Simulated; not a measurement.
Cr(3-Clacac)3 (C₁₅H₁₈Cl₃CrO₆). Total charge 0; doublet. Geometry PBE-D4/def2-SVP; atoms count from 1.

```xyz
43

Cr   -0.001    0.019    0.001
O    -0.400    0.226   -1.868
C     0.361    0.066   -2.889
C    -0.279    0.274   -4.237
C     1.730   -0.289   -2.783
Cl    2.645   -0.480   -4.276
C     2.422   -0.482   -1.555
C     3.886   -0.836   -1.547
O     1.858   -0.361   -0.413
H    -0.201   -0.643   -4.855
H     0.242    1.075   -4.801
H    -1.340    0.544   -4.094
H     4.227   -0.929   -0.500
H     4.061   -1.789   -2.087
H     4.482   -0.064   -2.074
O    -1.847    0.420    0.447
C    -2.846   -0.374    0.543
C    -4.173    0.254    0.882
C    -2.737   -1.780    0.355
Cl   -4.199   -2.745    0.533
C    -1.532   -2.459    0.043
C    -1.513   -3.956   -0.128
O    -0.409   -1.856   -0.112
H    -4.582   -0.171    1.821
H    -4.921    0.041    0.091
H    -4.038    1.345    0.988
H    -0.485   -4.278   -0.372
H    -1.858   -4.462    0.796
H    -2.209   -4.269   -0.934
O     0.442    1.905    0.121
C     0.822    2.601    1.126
C     1.080    4.063    0.870
C     1.003    2.049    2.421
Cl    1.542    3.127    3.707
C     0.778    0.687    2.750
C     0.996    0.188    4.155
O     0.381   -0.178    1.893
H     2.127    4.327    1.122
H     0.435    4.694    1.514
H     0.881    4.284   -0.194
H     0.760   -0.890    4.196
H     2.046    0.357    4.471
H     0.361    0.745    4.873
```

Single mean-field runs in def2-TZVP are fitted with def2-universal-jkfit. The charge 0 doublet is spin-contaminated (final ⟨S²⟩ up to 1.75, 0.75 for a pure state). At PBE0-D4/def2-TZVP a quartet of charge 0 lies 1.08 eV below the doublet, each at its own geometry.

Question: Estimate the Mulliken populations of the heavy atoms from the PBE0/def2-TZVP orbitals of the program.

Answer: 
| atom | charge (e) | spin (α − β) | d electrons |
| --- | --- | --- | --- |
| Cr1 | 0.35 | 1.04 | 4.41 |
| O2 | -0.34 | 0.02 | – |
| C3 | 0.36 | -0.01 | – |
| C4 | -0.38 | 0.00 | – |
| C5 | -0.18 | 0.01 | – |
| Cl6 | -0.13 | 0.00 | – |
| C7 | 0.37 | -0.02 | – |
| C8 | -0.38 | 0.00 | – |
| O9 | -0.34 | -0.01 | – |
| O16 | -0.34 | -0.01 | – |
| C17 | 0.37 | -0.01 | – |
| C18 | -0.38 | 0.00 | – |
| C19 | -0.18 | 0.01 | – |
| Cl20 | -0.13 | 0.00 | – |
| C21 | 0.36 | -0.01 | – |
| C22 | -0.38 | 0.00 | – |
| O23 | -0.34 | 0.02 | – |
| O30 | -0.33 | -0.02 | – |
| C31 | 0.36 | 0.01 | – |
| C32 | -0.38 | 0.00 | – |
| C33 | -0.18 | 0.01 | – |
| Cl34 | -0.13 | 0.00 | – |
| C35 | 0.36 | 0.01 | – |
| C36 | -0.38 | 0.00 | – |
| O37 | -0.33 | -0.02 | – |
Mulliken values depend strongly on the basis.

Question: Where does the spin sit?

Answer: Summed by element: Cr 1.04, O -0.03, C -0.01, Cl 0.00, H 0.00, of 1 unpaired in all. Largest on single atoms: Cr1 1.04, O30 -0.02, O37 -0.02.

Question: And the Mayer bond orders between heavy atoms (over 0.3)?

Answer: Cr1–O2 0.68 (1.92 Å); Cr1–O9 0.66 (1.94 Å); Cr1–O16 0.66 (1.94 Å); Cr1–O23 0.67 (1.92 Å); Cr1–O30 0.67 (1.94 Å); Cr1–O37 0.66 (1.94 Å); O2–C3 1.37 (1.28 Å); C3–C4 1.02 (1.51 Å); C3–C5 1.31 (1.42 Å); C5–Cl6 1.08 (1.76 Å); C5–C7 1.29 (1.42 Å); C7–C8 1.02 (1.51 Å); C7–O9 1.39 (1.28 Å); O16–C17 1.39 (1.28 Å); C17–C18 1.02 (1.51 Å); C17–C19 1.29 (1.42 Å); C19–Cl20 1.08 (1.76 Å); C19–C21 1.31 (1.42 Å); C21–C22 1.02 (1.51 Å); C21–O23 1.37 (1.28 Å); O30–C31 1.38 (1.28 Å); C31–C32 1.02 (1.51 Å); C31–C33 1.30 (1.42 Å); C33–Cl34 1.08 (1.76 Å); C33–C35 1.30 (1.42 Å); C35–C36 1.02 (1.51 Å); C35–O37 1.38 (1.28 Å).
